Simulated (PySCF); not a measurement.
**Electronic absorption of C6H4ClF**

C6H4ClF.
InChI=1S/C6H4ClF/c7-5-3-1-2-4-6(5)8/h1-4H

Theory: TDDFT CAM-B3LYP/def2-SVPD, vertical, gas phase, core orbitals frozen in the response (PySCF). Geometry: GFN2-xTB; no solvent, vibrations or thermal averaging.

**Question.** Predict the UV-vis stick spectrum at this level.

**Answer.** 

| state | E (eV) | λ (nm) | f | \|μ\| (D) | symmetry | main configurations (H = HOMO, L = LUMO) |
| --- | --- | --- | --- | --- | --- | --- |
| S1 | 5.36 | 231.2 | 0.017 | 0.91 | A′ | H→L (51%), H-1→L+1 (21%), H→L+1 (14%) |
| S2 | 6.06 | 204.8 | 0.054 | 1.53 | A′ | H→L+1 (38%), H-1→L (33%), H→L (23%) |
| S3 | 6.52 | 190.3 | 0.0001 | 0.05 | – | H→L+2 (72%), H→L+3 (10%) |
| S4 | 6.92 | 179.2 | 0.412 | 3.96 | A′ | H→L+1 (43%), H-1→L (42%) |
| S5 | 6.99 | 177.5 | 0.663 | 5.00 | A′ | H-1→L+1 (63%), H→L (20%), H-1→L (8%) |
| S6 | 7.20 | 172.2 | 0.0064 | 0.48 | A″ | H→L+3 (74%), H-1→L+2 (9%) |
| S7 | 7.22 | 171.7 | 0.0075 | 0.52 | A″ | H-1→L+2 (75%) |
| S8 | 7.52 | 165.0 | 0.0006 | 0.15 | – | H-2→L (88%) |

Triplets (Tamm–Dancoff): T1 4.06 eV, H→L+1 (31%), H-1→L (26%), H→L (25%); T2 4.63 eV, H→L (66%), H-1→L+1 (14%), H-1→L (14%); T3 4.78 eV, H-1→L (49%), H→L+1 (46%).

The lowest singlet lies at 5.36 eV (231 nm, ultraviolet) and is weak; its leading configuration is HOMO→LUMO (51%). The most intense listed level is S5 at 6.99 eV (177 nm, f = 0.663), 1.62 eV above S1. Löwdin shares by element: HOMO carbon 50% or more, chlorine 21% (atoms not listed hold the other 29%); LUMO carbon 72% or more (atoms not listed hold the other 28%). The listed states span 2.15 eV, and the widest gap between neighbours is 0.69 eV (S1 to S2). Orbital energies (eV): HOMO-3 -11.36, HOMO-2 -10.60, HOMO-1 -9.04, HOMO -8.59, LUMO 0.18, LUMO+1 0.51, LUMO+2 1.21. The oscillator strengths of these states sum to 1.161; summed over the whole spectrum of an exact calculation they would give the number of electrons, 66 (Thomas–Reiche–Kuhn). Symmetry labels in Cs follow from the direction of the transition dipole and are given only for states with f of 0.002 or more. The window holds the lowest 8 singlets.

Run time: the TDDFT CAM-B3LYP/def2-SVPD run behind this (12 atoms in its input) took 43 s on one thread (processor not recorded).
